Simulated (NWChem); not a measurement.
```
                  SMILES  formula  geometry optimised at
-  ---------------------  -------  ---------------------
A  [Br][Sn]([F])([F])[F]   SnBrF3          PBE0/def2-SVP
B       [SeH][SnH2][SeH]  SnH4Se2    PBE-D3(BJ)/def2-SVP
C     [Cl][Sb]([Cl])[OH]  SbHOCl2    PBE-D3(BJ)/def2-SVP
D          [Cl][InH][OH]  InH2OCl          PBE0/def2-SVP
```

Rank by dipole moment, lowest first, as NWChem gives it at TPSS/STO-3G, non-relativistic. Flexible species stand in one conformer each, which need not be the lowest.

B (0.87 D), A (1.21 D), C (2.32 D), D (3.99 D)
